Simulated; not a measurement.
Pulling on the Si3–H4 bond in CdH4Si (SMILES [SiH3][CdH]) (multiplicity 1 held, fragments rigid). Energies count from the point at 1.487 Å.
Geometry at that point (charge 0, multiplicity 1):
```xyz
6

Cd    -0.566    -0.311    -0.080
H     -2.045    -1.121    -0.288
Si     1.635     0.896     0.230
H      2.249     0.594     1.550
H      1.471     2.372     0.154
H      2.626     0.513    -0.810
```

R- and RO- levels are restricted; in cc, def2 and unpolarised 6-31G sets they are followed outwards from rest. Active spaces are followed from a long bond inwards. Levels need not reach the same state.

Cores are frozen in the correlated methods.

Codes used: unnamed code (Gaussian basis) for Hartree–Fock, density functionals and correlated methods.  In def2 rows elements past Kr take small-core potentials, without spin–orbit coupling.

R-PBE/def2-TZVPP gives 4.856 eV for the energy at R = 4.758 Å.

Q: Predict the shift from PBE, with its sign, for: R-r2SCAN/def2-TZVPP, R-B3LYP/def2-TZVPP, R-wB97X-V/def2-TZVPP, R-MP2/def2-TZVPP, R-CCSD(T)/def2-TZVPP, SC-NEVPT2 on CASSCF(2,2)/def2-TZVPP, FIC-MRCISD+Q on CASSCF(2,2)/def2-TZVPP.

A: R-r2SCAN/def2-TZVPP 0.362; R-B3LYP/def2-TZVPP 0.437; R-wB97X-V/def2-TZVPP 1.656; R-MP2/def2-TZVPP 0.606; R-CCSD(T)/def2-TZVPP -1.697; SC-NEVPT2 on CASSCF(2,2)/def2-TZVPP -1.130; FIC-MRCISD+Q on CASSCF(2,2)/def2-TZVPP -0.958 eV. 4 of 7 lie above PBE; the widest gap is to R-CCSD(T)/def2-TZVPP. With the bond this far stretched, CCSD(T) on a closed-shell reference breaks down and falls below both multireference levels: its value is a failure of the method, not the bond's true energy.

Doubts at one or more of the structures used: a restricted determinant that unrestricted orbitals would lower (R-PBE/def2-TZVPP, R-r2SCAN/def2-TZVPP, R-B3LYP/def2-TZVPP, R-wB97X-V/def2-TZVPP, R-MP2/def2-TZVPP, R-CCSD(T)/def2-TZVPP); other coupled-cluster roots lie near (R-CCSD(T)/def2-TZVPP); T1 above 0.05 (R-CCSD(T)/def2-TZVPP).

The program is a code for electronic structure.
